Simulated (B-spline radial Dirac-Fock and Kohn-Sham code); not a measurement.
Level of theory: Dirac-Fock ΔSCF + Breit + QED; a radial finite-basis atomic code. Free neutral atoms.

**Question.** Order these X-ray lines by photon energy, lowest first.
A. Tl Lβ2
B. Bk Lβ6
C. Pu Lα2
D. Zn Kα2
E. Yb Lγ5
F. Fm Lℓ

**Answer.** D (8614.7 eV), E (9485.7 eV), A (12267.3 eV), F (13651.6 eV), C (14082.2 eV), B (17679.5 eV).

Values without a named source are computed, but for edge energies of neutral atoms, which are taken from tables.
